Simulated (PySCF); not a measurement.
C6H9P.
Numbering: `[CH3:1][c:2]1[cH:3][cH:4][p:5]([CH3:6])[cH:7]1` (hydrogens: H8, H9, H10 on C1; H11 on C3; H12 on C4; H13, H14, H15 on C6; H16 on C7)

Level of theory: PySCF 2.14.0, PBE0-D3(BJ)/def2-SVP geometry optimisation, gas phase.

**Question.** What internal coordinates does the optimisation give?

**Answer.** 
```csv
bond,length (Å)
C1–C2,1.495
C2–C3,1.462
C3–C4,1.356
C4–P5,1.801
P5–C6,1.852
P5–C7,1.799
C2–C7,1.361
"C1–H8, C1–H9, C1–H10",1.101
C3–H11,1.095
C4–H12,1.092
"C6–H13, C6–H14, C6–H15",1.099
C7–H16,1.092
```

Bonds in one row agree within 0.01 Å and their mean is given. A selection of angles:
```csv
angle,degrees
C2–C1–H8,111.1
H8–C1–H9,108.0
C1–C2–C3,121.5
C1–C2–C7,125.7
C3–C2–C7,112.8
C2–C3–C4,114.8
C2–C3–H11,121.4
C4–C3–H11,123.8
C3–C4–P5,109.9
C3–C4–H12,124.8
P5–C4–H12,124.8
C4–P5–C6,104.8
C4–P5–C7,90.6
C6–P5–C7,105.3
P5–C6–H13,108.8
P5–C6–H14,111.9
H13–C6–H14,109.7
H13–C6–H15,107.8
P5–C7–H16,124.5
C2–C7–P5,110.9
C2–C7–H16,124.1
```

The C–P distances run from 1.799 Å (P5–C7, drawn aromatic) to 1.852 Å (P5–C6, drawn single), a spread of 0.053 Å. P5 (ring phosphorus) is pyramidal (angles 105.3°, 104.8° and 90.6°, sum 300.7°, 0.84 Å off the plane of its three neighbours). The C–C distances run from 1.356 Å (C3–C4, drawn aromatic) to 1.495 Å (C1–C2, drawn single), a spread of 0.139 Å. The 5-membered ring C2–C3–C4–P5–C7 has internal angles of 90.6° to 114.8°; it is slightly puckered (a soft mode that the optimisation may not have finished), 0.05 Å rms from its mean plane, widest ring torsion 9°.

Point group: C1 (no symmetry element, even within 0.4 Å). PBE0-D3(BJ)/def2-SVP frequencies: not computed here. One conformer, not necessarily the lowest.

The run took 83 s on one thread of an Arm Neoverse V1, shared host, and the process peaked at 0.59 GiB of memory. That covers the optimisation of the geometry.
